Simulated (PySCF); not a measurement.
One of the candidates below gave these computed data.

All candidates are C7H5Cl.

| technique | computed result |
| --- | --- |
| UV, first state | lowest singlet excitation: 4.31 eV (288 nm, f = 0.232) [TDDFT PBE0/def2-SVPD] |
| 13C NMR | chemical shifts (computed TMS as zero) by class: 155.1 (1 C), 143.0 (1 C), 142.5 (1 C), 128.4 (1 C), 98.0 (1 C), 82.3 (1 C), 49.7 (1 C) ppm [GIAO PBE0/pcSseg-1] |
| NMR, other nuclei | isotropic shieldings of nuclei other than C and H, by class: 739 (1 Cl) ppm [GIAO PBE0/pcSseg-1] |
| Dipole | 2.10 D [PBE0/def2-SVPD] |
| 1H NMR | chemical shifts (computed TMS as zero) by class: 6.65 (1 H), 6.62 (1 H), 3.36 (1 H), 3.28 (2 H) ppm [GIAO PBE0/pcSseg-1] |
| Triplet | lowest triplet excitation (Tamm–Dancoff): 2.52 eV [TDA PBE0/def2-SVPD] |
| Polarisability | 96.5 au [PBE0/def2-SVPD] |
| Rotational structure | rotational constants A, B, C: 2.006, 1.907, 0.984 GHz [GFN2-xTB] |

Electronic properties: PySCF, gas phase, density fitting. Levels stand in brackets. Isolated species at its GFN2-xTB geometry, gas phase. NMR classes are plain means over equivalent atoms (diastereotopic ones count apart unless rotation or inversion swaps them), as if these changed places fast.

Task: Which candidate is it?
A. `C=CC#CC#CCCl`
B. `Clc1ccc2c(c1)C2`
C. `C#CC1=C(Cl)C=CC1`

Result: C. It is `C#CC1=C(Cl)C=CC1`. Numbering: `[CH:1]#[C:2][C:3]1=[C:4]([Cl:5])[CH:6]=[CH:7][CH2:8]1`. Its formula, C7H5Cl, gives 5 degrees of unsaturation: 1 ring and 4 π bonds in the structure found. 7 carbons fall into 7 classes; from least to most shielded: vinylic C–Cl carbon [C4] (155.1 ppm), alkene CH carbon [C6] (143.0 ppm), alkene CH carbon [C7] (142.5 ppm), fully substituted alkene carbon [C3] (128.4 ppm), terminal alkyne carbon [C1] (98.0 ppm), alkyne carbon [C2] (82.3 ppm), allylic carbon [C8] (49.7 ppm). Hydrogen classes from least to most shielded: 1 H on an alkene CH carbon, C7 (6.65 ppm), 1 H on an alkene CH carbon, C6 (6.62 ppm), 1 H on a terminal alkyne carbon, C1 (3.36 ppm), 2 H on an allylic carbon, C8 (3.28 ppm). The other shieldings belong to: 739 ppm, vinyl chlorine [Cl5]. S1 is mainly HOMO→LUMO (weight 0.97); the largest Löwdin shares of the orbital it empties are 0.18 on the fully substituted alkene carbon, 0.17 on the terminal alkyne carbon, 0.16 on an alkene CH carbon and 0.14 on the vinylic C–Cl carbon, of the orbital it fills 0.17 on an alkene CH carbon, 0.17 on the vinylic C–Cl carbon, 0.15 on the fully substituted alkene carbon and 0.11 on the terminal alkyne carbon. The optimised geometry has point group Cs and is an asymmetric top.

The others, at the same levels:
- `C=CC#CC#CCCl` fails: its computed 13C shifts are 140.5 (1 C), 123.5 (1 C), 85.9 (1 C), 85.8 (1 C), 85.5 (1 C), 81.8 (1 C), 39.2 (1 C) ppm, 1H shifts are 6.25 (1 H), 6.17 (1 H), 6.07 (1 H), 4.46 (2 H) ppm and rotational constant A is 11.079 GHz (against 2.006 GHz).
- `Clc1ccc2c(c1)C2` fails: its computed 13C shifts are 145.1 (1 C), 136.2 (1 C), 134.7 (1 C), 131.5 (1 C), 120.7 (1 C), 120.6 (1 C), 24.9 (1 C) ppm, 1H shifts are 7.46 (1 H), 7.42 (1 H), 7.36 (1 H), 3.57 (2 H) ppm and rotational constant A is 4.922 GHz (against 2.006 GHz).

Time and hardware: 6 timed runs behind this (inputs of 13 atoms) took 25 to 66 s of wall time each (median 34 s), on one thread of Arm Neoverse N1 or Arm Neoverse V2 (where recorded). For example: TDDFT PBE0/def2-SVPD, 32 s; PBE0/pcSseg-1 NMR shielding (3 runs), 25 to 36 s each. Each time covers all that its run computed. Some hosts were shared with other jobs.
